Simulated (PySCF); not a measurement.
Distorted geometries of [Ce(ox)]+

[Ce(ox)]+ (singlet in the valence; each metal's 4f electrons, 1 of them, lie in its core potential, out of spins and levels). PySCF 2.14.0, RKS TPSS, Ce lcecp-1-SVP with ECP47, O def2-SVP, C def2-SVP; non-relativistic Hamiltonian with scalar-relativistic core potentials where named; density fitting; no spin-orbit coupling. Relaxed geometry:

```xyz
7

Ce    0.0000    0.0000   -0.9133
O     1.2761    0.0000    0.7728
O    -1.2761    0.0000    0.7728
C     0.7898    0.0000    2.0762
C    -0.7898    0.0000    2.0762
O     1.4574    0.0000    3.0607
O    -1.4574    0.0000    3.0607
```

Order these distorted geometries by energy above the relaxed one, lowest first.
A.
```xyz
7

Ce    0.0053    0.1088   -0.9792
O     1.3108    0.0793    0.8782
O    -1.2584    0.0069    0.7401
C     0.8228   -0.0510    1.8498
C    -0.8070    0.0032    2.1634
O     1.4789   -0.2438    3.1984
O    -1.5524    0.0966    3.0554
```
B.
```xyz
7

Ce    0.0547   -0.0120   -0.7999
O     1.2341    0.0133    0.6625
O    -1.2618    0.0650    0.8436
C     0.8201   -0.0448    2.0112
C    -0.8081    0.0083    1.9814
O     1.4017   -0.0034    3.0672
O    -1.4407   -0.0265    3.1400
```
C.
```xyz
7

Ce    0.0300    0.0252   -0.8526
O     1.2898   -0.0084    0.7738
O    -1.3320    0.0165    0.6918
C     0.8280   -0.0069    2.0315
C    -0.7904    0.0253    2.1073
O     1.4416    0.0523    3.1017
O    -1.4671   -0.1039    3.0526
```

C (0.38 eV), B (1.79 eV), A (4.29 eV).

Which forces (eV/Å) act in the one that lies 4.29 eV up?


```
Ce   -1.00  -0.02   0.90
O     6.96   2.05 -16.91
O     0.46   0.03  -1.26
C    -5.02  -3.07  26.44
C     1.77   0.22  -2.90
O    -3.20   0.92  -7.08
O     0.02  -0.13   0.80
```
Forces carry noise of the integration grid, about 0.01 to 0.03 eV/Å.

No frequency check is given that shows the relaxed geometry to be a minimum. An lcecp potential fixes the number of 4f electrons, so in runs with it no electron can move into or out of that shell.

Timing: 4 timed runs behind this (inputs of 7 atoms) took 7.8 to 56 s of wall time each, on 2 threads of Arm Neoverse V2. The hosts were shared with other jobs, which can slow a run.
